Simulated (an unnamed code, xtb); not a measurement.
System: RhB, net charge 0, singlet state. SMILES: [B][Rh]

Atoms: Rh1, B2. Bonds: Rh1-B2.

Optimised bond lengths (Å) and angles (degrees) at several levels: GFN1-xTB with xtb; HF/def2-TZVP with the unnamed code; r2SCAN/def2-TZVP with the unnamed code; B3LYP-D3(BJ)/def2-TZVP with the unnamed code; MP2/def2-TZVP with the unnamed code.

| coordinate | GFN1-xTB | HF/def2-TZVP | r2SCAN/def2-TZVP | B3LYP-D3(BJ)/def2-TZVP | MP2/def2-TZVP |
|---|---|---|---|---|---|
| Rh1-B2 | 1.889 | [?] | 1.680 | 1.682 | 1.699 |

Task: Complete the blanks.

Result: 
- Rh1-B2, HF/def2-TZVP: 1.640
